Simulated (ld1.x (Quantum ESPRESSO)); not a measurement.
Configuration tests for plutonium (Pu) (TM)

```
Element                 : Pu
Generator               : ld1.x (Quantum ESPRESSO) 7.5
Type                    : norm-conserving Troullier–Martins (Kleinman–Bylander form)
Functional              : PBE
Relativity              : scalar-relativistic
Frozen core             : [Xe] 4f14 5d10
Valence charge          : 16
Reference configuration : 5f5 6s2 6p6 6d0 7s0 7p0 (charge +3)
Partial waves           : 6s (bound): rc 1.50 bohr; 6p (bound): rc 1.90 bohr; 6d (bound, empty): rc 3.85 bohr; 5f (bound): rc 1.30 bohr
Local potential         : all-electron potential smoothed inside 3.05 bohr (lloc = -2)
Core correction         : none
```

Energies are relative to the spin-unpolarised reference configuration 5f5 6s2 6p6 6d0 7s0 7p0; without spin polarisation the order of configurations can differ from experiment.

| valence configuration | charge | ΔE all-electron (eV) | error AE − PS (meV) |
| --- | --- | --- | --- |
| 5f6 6s2 6p6 6d0 7s2 7p0 | 0 | -39.710 | -1214 |
| 5f6 6s2 6p6 6d0 7s0 7p0 | +2 | -21.663 | -221 |
| 5f5 6s2 6p6 6d1 7s2 7p0 | 0 | -37.884 | -1179 |
| 5f6 6s2 6p6 6d0 7s0 7p2 | 0 | -33.487 | -355 |
| 5f6 6s2 6p6 6d1 7s1 7p0 | 0 | -37.150 | -671 |
| 5f5 6s2 6p6 6d1 7s1 7p0 | +1 | -30.959 | -741 |

What are ΔE and the potential's error for 5f6 6s2 6p6 6d0 7s1 7p0?

ΔE = -33.383 eV all-electron; the error (AE − PS) is -879 meV.

Levels in the configuration 5f6 6s2 6p6 6d0 7s0 7p2:

```tsv
level	all-electron (eV)	pseudo (eV)
5f	-4.835	-4.685
6s	-51.984	-51.954
6p	-25.331	-25.396
7p	-2.235	-2.226
```

Timing: the run behind this took 2.2 s of wall time on one thread (processor not recorded).
